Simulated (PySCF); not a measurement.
PySCF input for C3H7BFN, SMILES C=C(F)B(C)N, PBE/def2-TZVP. Coordinates come from a ωB97X-D3(BJ)/def2-SVP optimisation. This is a generated structure with no PubChem entry under its InChIKey; it may be hypothetical. Other conformers were not sampled.

```python
import numpy as np
from pyscf import gto, scf, dft, lo
from pyscf.data import radii
from pyscf.prop.polarizability import rks as pol

mol = gto.M(
    atom='''
    C     1.88696736    0.52280695   -0.37765593
    C     0.82006649   -0.09933759    0.12951016
    F     1.02615983   -1.16710296    0.94053443
    B    -0.71196161    0.21897347   -0.14901048
    C    -1.77215821   -0.94749229   -0.04262771
    N    -1.06670936    1.52706918   -0.49905755
    H     1.75541024    1.37368232   -1.05002553
    H     2.90403990    0.18835855   -0.15168664
    H    -1.52067632   -1.75217712   -0.75484334
    H    -2.80897482   -0.62752563   -0.23171126
    H    -1.72240866   -1.40688476    0.95878015
    H    -2.01666144    1.79207545   -0.72764699
    H    -0.40864775    2.29618378   -0.52458015
    ''',
    basis='def2-TZVP',
    charge=0,
    spin=0,
    max_memory=1600,
    verbose=4,
)
mf = dft.RKS(mol, xc='pbe').density_fit(auxbasis='def2-universal-jkfit')
mf.grids.level = 3
mf.conv_tol = 1e-10
mf.max_cycle = 100
mf.kernel()
mf.analyze()

# [left out here: the lines that compute and print the populations, bond orders and multipoles]
```

It prints:

```
[...]
MO #199 energy= 4.56248258373833   occ= 0
MO #200 energy= 4.59748171981871   occ= 0
MO #201 energy= 4.64289653901127   occ= 0
MO #202 energy= 4.67559350839826   occ= 0
MO #203 energy= 4.82341982084905   occ= 0
MO #204 energy= 4.86373335446691   occ= 0
MO #205 energy= 5.02314611329327   occ= 0
MO #206 energy= 5.038342471926     occ= 0
MO #207 energy= 5.09944492550469   occ= 0
MO #208 energy= 5.22045316671366   occ= 0
MO #209 energy= 5.27237801070701   occ= 0
MO #210 energy= 5.71662707006357   occ= 0
MO #211 energy= 6.7456237954044    occ= 0
MO #212 energy= 6.75432445222824   occ= 0
MO #213 energy= 6.84911055319956   occ= 0
MO #214 energy= 6.89313098289182   occ= 0
MO #215 energy= 7.08632611855806   occ= 0
MO #216 energy= 7.24342952179489   occ= 0
MO #217 energy= 7.30594835387976   occ= 0
MO #218 energy= 8.19740268705348   occ= 0
MO #219 energy= 8.25915833540959   occ= 0
MO #220 energy= 8.60699523790184   occ= 0
MO #221 energy= 8.76362734644795   occ= 0
MO #222 energy= 8.84779005517052   occ= 0
MO #223 energy= 15.3262544841838   occ= 0
MO #224 energy= 21.9688333491977   occ= 0
MO #225 energy= 22.0623379946327   occ= 0
MO #226 energy= 22.5756979045712   occ= 0
MO #227 energy= 31.5483735281874   occ= 0
MO #228 energy= 56.8261790187497   occ= 0
 ** Mulliken pop on meta-lowdin orthogonal AOs  **
 ** Mulliken pop  **
pop of  0 C 1s            1.99985
pop of  0 C 2s            1.02813
pop of  0 C 3s            0.00366
pop of  0 C 4s            0.00065
pop of  0 C 5s            0.00007
pop of  0 C 2px           1.08970
pop of  0 C 2py           1.08289
pop of  0 C 2pz           1.07905
pop of  0 C 3px           0.00422
pop of  0 C 3py           0.00515
pop of  0 C 3pz           0.00502
pop of  0 C 4px           0.00104
pop of  0 C 4py           0.00058
pop of  0 C 4pz           0.00047
pop of  0 C 3dxy          0.00139
pop of  0 C 3dyz          0.00159
pop of  0 C 3dz^2         0.00057
pop of  0 C 3dxz          0.00107
pop of  0 C 3dx2-y2       0.00091
pop of  0 C 4dxy          0.00010
pop of  0 C 4dyz          0.00021
pop of  0 C 4dz^2         0.00016
pop of  0 C 4dxz          0.00010
pop of  0 C 4dx2-y2       0.00037
pop of  0 C 4f-3          0.00059
pop of  0 C 4f-2          0.00030
pop of  0 C 4f-1          0.00029
pop of  0 C 4f+0          0.00034
pop of  0 C 4f+1          0.00022
pop of  0 C 4f+2          0.00055
pop of  0 C 4f+3          0.00024
pop of  1 C 1s            1.99986
pop of  1 C 2s            0.97134
pop of  1 C 3s            0.00521
pop of  1 C 4s            0.00041
pop of  1 C 5s            0.00010
pop of  1 C 2px           1.12850
pop of  1 C 2py           0.79494
pop of  1 C 2pz           0.87335
pop of  1 C 3px           0.00500
pop of  1 C 3py           0.00604
pop of  1 C 3pz           0.00375
pop of  1 C 4px           0.00054
pop of  1 C 4py           0.00056
pop of  1 C 4pz           0.00027
pop of  1 C 3dxy          0.00188
pop of  1 C 3dyz          0.00148
pop of  1 C 3dz^2         0.00304
pop of  1 C 3dxz          0.00126
pop of  1 C 3dx2-y2       0.00187
pop of  1 C 4dxy          0.00035
pop of  1 C 4dyz          0.00034
pop of  1 C 4dz^2         0.00012
pop of  1 C 4dxz          0.00019
pop of  1 C 4dx2-y2       0.00057
pop of  1 C 4f-3          0.00043
pop of  1 C 4f-2          0.00052
pop of  1 C 4f-1          0.00041
pop of  1 C 4f+0          0.00035
pop of  1 C 4f+1          0.00018
pop of  1 C 4f+2          0.00047
pop of  1 C 4f+3          0.00030
pop of  2 F 1s            1.99995
pop of  2 F 2s            1.83628
pop of  2 F 3s            0.00413
pop of  2 F 4s            0.00049
pop of  2 F 5s            0.00002
pop of  2 F 2px           1.95429
pop of  2 F 2py           1.67685
pop of  2 F 2pz           1.77233
pop of  2 F 3px           0.00429
pop of  2 F 3py           0.00150
pop of  2 F 3pz           0.00155
pop of  2 F 4px           0.00011
pop of  2 F 4py           0.00008
pop of  2 F 4pz           0.00009
pop of  2 F 3dxy          0.00077
pop of  2 F 3dyz          0.00262
pop of  2 F 3dz^2         0.00088
pop of  2 F 3dxz          0.00047
pop of  2 F 3dx2-y2       0.00131
pop of  2 F 4dxy          0.00007
pop of  2 F 4dyz          0.00030
pop of  2 F 4dz^2         0.00006
pop of  2 F 4dxz          0.00005
pop of  2 F 4dx2-y2       0.00012
pop of  2 F 4f-3          0.00004
pop of  2 F 4f-2          0.00004
pop of  2 F 4f-1          0.00007
pop of  2 F 4f+0          0.00003
pop of  2 F 4f+1          0.00001
pop of  2 F 4f+2          0.00009
pop of  2 F 4f+3          0.00003
pop of  3 B 1s            1.99958
pop of  3 B 2s            0.77501
pop of  3 B 3s            0.00354
pop of  3 B 4s            0.00033
pop of  3 B 5s            0.00069
pop of  3 B 2px           0.82204
pop of  3 B 2py           0.74733
pop of  3 B 2pz           0.49909
pop of  3 B 3px           0.00583
pop of  3 B 3py           0.00692
pop of  3 B 3pz           0.00272
pop of  3 B 4px           0.00111
pop of  3 B 4py           0.00133
pop of  3 B 4pz           0.00077
pop of  3 B 3dxy          0.00103
pop of  3 B 3dyz          0.00234
pop of  3 B 3dz^2         0.00124
pop of  3 B 3dxz          0.00083
pop of  3 B 3dx2-y2       0.00113
pop of  3 B 4dxy          0.00054
pop of  3 B 4dyz          0.00014
pop of  3 B 4dz^2         0.00013
pop of  3 B 4dxz          0.00029
pop of  3 B 4dx2-y2       0.00059
pop of  3 B 4f-3          0.00028
pop of  3 B 4f-2          0.00016
pop of  3 B 4f-1          0.00034
pop of  3 B 4f+0          0.00036
pop of  3 B 4f+1          0.00038
pop of  3 B 4f+2          0.00018
pop of  3 B 4f+3          0.00037
pop of  4 C 1s            1.99985
pop of  4 C 2s            1.03365
pop of  4 C 3s            0.00199
pop of  4 C 4s            0.00115
pop of  4 C 5s            0.00004
pop of  4 C 2px           1.13540
pop of  4 C 2py           1.16214
pop of  4 C 2pz           1.11805
pop of  4 C 3px           0.00252
pop of  4 C 3py           0.00139
pop of  4 C 3pz           0.00124
pop of  4 C 4px           0.00064
pop of  4 C 4py           0.00042
pop of  4 C 4pz           0.00012
pop of  4 C 3dxy          0.00062
pop of  4 C 3dyz          0.00059
pop of  4 C 3dz^2         0.00067
pop of  4 C 3dxz          0.00031
pop of  4 C 3dx2-y2       0.00035
pop of  4 C 4dxy          0.00010
pop of  4 C 4dyz          0.00024
pop of  4 C 4dz^2         0.00013
pop of  4 C 4dxz          0.00008
pop of  4 C 4dx2-y2       0.00043
pop of  4 C 4f-3          0.00038
pop of  4 C 4f-2          0.00008
pop of  4 C 4f-1          0.00079
pop of  4 C 4f+0          0.00033
pop of  4 C 4f+1          0.00006
pop of  4 C 4f+2          0.00003
pop of  4 C 4f+3          0.00040
pop of  5 N 1s            1.99989
pop of  5 N 2s            1.23895
pop of  5 N 3s            0.00204
pop of  5 N 4s            0.00099
pop of  5 N 5s            0.00002
pop of  5 N 2px           1.24734
pop of  5 N 2py           1.31558
pop of  5 N 2pz           1.58262
pop of  5 N 3px           0.00241
pop of  5 N 3py           0.00171
pop of  5 N 3pz           0.01111
pop of  5 N 4px           0.00068
pop of  5 N 4py           0.00036
pop of  5 N 4pz           0.00040
pop of  5 N 3dxy          0.00091
pop of  5 N 3dyz          0.00041
pop of  5 N 3dz^2         0.00219
pop of  5 N 3dxz          0.00039
pop of  5 N 3dx2-y2       0.00072
pop of  5 N 4dxy          0.00017
pop of  5 N 4dyz          0.00010
pop of  5 N 4dz^2         0.00019
pop of  5 N 4dxz          0.00006
pop of  5 N 4dx2-y2       0.00010
pop of  5 N 4f-3          0.00043
pop of  5 N 4f-2          0.00008
pop of  5 N 4f-1          0.00036
pop of  5 N 4f+0          0.00033
pop of  5 N 4f+1          0.00032
pop of  5 N 4f+2          0.00019
pop of  5 N 4f+3          0.00058
pop of  6 H 1s            0.86475
pop of  6 H 2s            0.00428
pop of  6 H 3s            0.00247
pop of  6 H 2px           0.00004
pop of  6 H 2py           0.00055
pop of  6 H 2pz           0.00054
pop of  7 H 1s            0.85811
pop of  7 H 2s            0.00552
pop of  7 H 3s            0.00277
pop of  7 H 2px           0.00057
pop of  7 H 2py           0.00019
pop of  7 H 2pz           0.00020
pop of  8 H 1s            0.85771
pop of  8 H 2s            0.00377
pop of  8 H 3s            0.00233
pop of  8 H 2px           0.00009
pop of  8 H 2py           0.00036
pop of  8 H 2pz           0.00023
pop of  9 H 1s            0.88200
pop of  9 H 2s            0.00355
pop of  9 H 3s            0.00211
pop of  9 H 2px           0.00052
pop of  9 H 2py           0.00010
pop of  9 H 2pz           0.00006
pop of  10 H 1s           0.85399
pop of  10 H 2s           0.00394
pop of  10 H 3s           0.00241
pop of  10 H 2px          0.00009
pop of  10 H 2py          0.00020
pop of  10 H 2pz          0.00042
pop of  11 H 1s           0.74781
pop of  11 H 2s           0.00562
pop of  11 H 3s           0.00436
pop of  11 H 2px          0.00056
pop of  11 H 2py          0.00013
pop of  11 H 2pz          0.00123
pop of  12 H 1s           0.75012
pop of  12 H 2s           0.00556
pop of  12 H 3s           0.00434
pop of  12 H 2px          0.00036
pop of  12 H 2py          0.00042
pop of  12 H 2pz          0.00120
 [note: PySCF takes these on meta-Lowdin orbitals]
 ** Mulliken atomic charges  **
charge of    0C =     -0.30947
charge of    1C =      0.19636
charge of    2F =     -0.25891
charge of    3B =      0.12339
charge of    4C =     -0.46415
charge of    5N =     -0.41163
charge of    6H =      0.12736
charge of    7H =      0.13263
charge of    8H =      0.13552
charge of    9H =      0.11166
charge of   10H =      0.13896
charge of   11H =      0.24029
charge of   12H =      0.23800
Dipole moment(X, Y, Z, Debye): -1.00512,  2.22015, -1.08512
Mulliken charges [-0.3     0.1681 -0.1761  0.101  -0.4452 -0.4188  0.1106  0.1212  0.138
  0.1038  0.1451  0.2271  0.2252] spin [0. 0. 0. 0. 0. 0. 0. 0. 0. 0. 0. 0. 0.]
lowdin charges [-0.1914 -0.2455  0.199  -0.6667 -0.2621  0.0943  0.1339  0.1297  0.1548
  0.1361  0.156   0.1817  0.1801] spin [0. 0. 0. 0. 0. 0. 0. 0. 0. 0. 0. 0. 0.]
meta_lowdin charges [-0.3095  0.1964 -0.2589  0.1234 -0.4642 -0.4116  0.1274  0.1326  0.1355
  0.1117  0.139   0.2403  0.238 ] spin [0. 0. 0. 0. 0. 0. 0. 0. 0. 0. 0. 0. 0.]
IAO charges [-0.3635  0.1736 -0.2655  0.2165 -0.5798 -0.518   0.1544  0.1626  0.1647
  0.1403  0.1683  0.2744  0.2719] spin [0. 0. 0. 0. 0. 0. 0. 0. 0. 0. 0. 0. 0.]
bond order C1-C2: Mayer 1.811, Wiberg (Lowdin) 2.050
bond order C1-F3: Mayer 0.034, Wiberg (Lowdin) 0.201
bond order C2-F3: Mayer 1.026, Wiberg (Lowdin) 1.667
bond order C1-B4: Mayer 0.053, Wiberg (Lowdin) 0.288
bond order C2-B4: Mayer 1.006, Wiberg (Lowdin) 1.073
bond order F3-B4: Mayer 0.009, Wiberg (Lowdin) 0.139
bond order C2-C5: Mayer -0.025, Wiberg (Lowdin) 0.123
bond order B4-C5: Mayer 1.051, Wiberg (Lowdin) 1.293
bond order C2-N6: Mayer -0.014, Wiberg (Lowdin) 0.135
bond order B4-N6: Mayer 1.417, Wiberg (Lowdin) 1.834
bond order C5-N6: Mayer -0.002, Wiberg (Lowdin) 0.131
bond order C1-H7: Mayer 0.946, Wiberg (Lowdin) 0.872
bond order C2-H7: Mayer 0.008, Wiberg (Lowdin) 0.122
bond order C1-H8: Mayer 0.935, Wiberg (Lowdin) 0.881
bond order C2-H8: Mayer 0.022, Wiberg (Lowdin) 0.122
bond order B4-H9: Mayer 0.024, Wiberg (Lowdin) 0.127
bond order C5-H9: Mayer 0.939, Wiberg (Lowdin) 0.852
bond order B4-H10: Mayer 0.014, Wiberg (Lowdin) 0.116
bond order C5-H10: Mayer 0.952, Wiberg (Lowdin) 0.871
bond order B4-H11: Mayer 0.023, Wiberg (Lowdin) 0.128
bond order C5-H11: Mayer 0.938, Wiberg (Lowdin) 0.850
bond order B4-H12: Mayer 0.023, Wiberg (Lowdin) 0.133
bond order N6-H12: Mayer 0.908, Wiberg (Lowdin) 0.891
bond order B4-H13: Mayer 0.023, Wiberg (Lowdin) 0.132
bond order N6-H13: Mayer 0.907, Wiberg (Lowdin) 0.890
dipole / D [-1.0051  2.2202 -1.0851] traceless quadrupole (Buckingham) / D A [[ 2.0819 -1.3194 -0.0478]
 [-1.3194  2.484  -1.9781]
 [-0.0478 -1.9781 -4.5659]]
ESP charges [-0.6238  0.1666 -0.1709  0.5988 -0.676  -1.0446  0.2101  0.245   0.1565
  0.1585  0.1533  0.4245  0.4019]
Isotropic polarizability 61.5504569966
Polarizability anisotropy 23.3846511985
```

The run converged.
